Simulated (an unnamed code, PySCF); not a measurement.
This unnamed-code input computes a r2SCAN/def2-TZVPD energy:

Unnamed-code input:
```yaml
crystal:
  periodic: [false, false, false]
  atoms:
    - {symbol: Si, position_ang: [-0.05872725, -0.00724287, 0.33203254]}
    - {symbol: O, position_ang: [-0.80451231, 1.24763084, -0.42874358]}
    - {symbol: O, position_ang: [-0.60542083, -1.35098264, -0.42794507]}
    - {symbol: O, position_ang: [1.57349692, 0.03044867, 0.24881180]}
    - {symbol: H, position_ang: [-0.35253913, 0.00772890, 1.77202935]}
    - {symbol: H, position_ang: [-0.67042272, 2.13553562, -0.08857832]}
    - {symbol: H, position_ang: [-1.45365963, -1.29023132, -0.87461771]}
    - {symbol: H, position_ang: [1.99029259, -0.16840815, -0.59427406]}
basis:
  gaussian:
    orbitals: def2-TZVPD
hamiltonian:
  xc: {name: r2SCAN}
output: {forces: true}
```

Problem. Write an input for the same energy in PySCF and say what it gives.

Solution. 
```python
from pyscf import gto, scf, dft

mol = gto.M(
    atom='''
    Si   -0.05872725   -0.00724287    0.33203254
    O    -0.80451231    1.24763084   -0.42874358
    O    -0.60542083   -1.35098264   -0.42794507
    O     1.57349692    0.03044867    0.24881180
    H    -0.35253913    0.00772890    1.77202935
    H    -0.67042272    2.13553562   -0.08857832
    H    -1.45365963   -1.29023132   -0.87461771
    H     1.99029259   -0.16840815   -0.59427406
    ''',
    basis='def2-tzvpd',
    charge=0,
    spin=0,
    verbose=4,
)

mf = dft.RKS(mol, xc='r2scan').density_fit(auxbasis='def2-universal-jkfit')
mf.grids.level = 4
mf.conv_tol = 1e-9
mf.max_cycle = 100
mf.max_memory = 1500
mf.kernel()
if not mf.converged:
    mf = mf.newton()
    mf.kernel(mf.make_rdm1())
mf.analyze()
```
It gives -517.71113 Eh, and the unnamed code -517.71102 Eh, a difference of 0.11 mEh, from the treatment of integrals and grids.
